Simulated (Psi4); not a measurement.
Here is a job for Psi4.
```
memory 2 GB

molecule {
0 1
Si   -0.28890628    0.94648061    0.77145085
H     0.38260808    2.12232723    0.12965429
Si    0.20732861   -0.80767768   -0.59742707
H     0.99631510   -0.86130348   -1.84096251
H    -1.09168725   -1.38838644   -0.98924045
H     0.85485143   -1.81587820    0.26421584
}

set {
  basis def2-svp
}

energy('b3lyp')
print_variables()
```

### Question
What does this run give for the number of basis functions, nuclear repulsion energy, dipole moment?

### Answer

```
Property                        Value
-------------------------  ----------
number of basis functions          56
nuclear repulsion energy   76.0989 Eh
dipole moment                  0.67 D
```
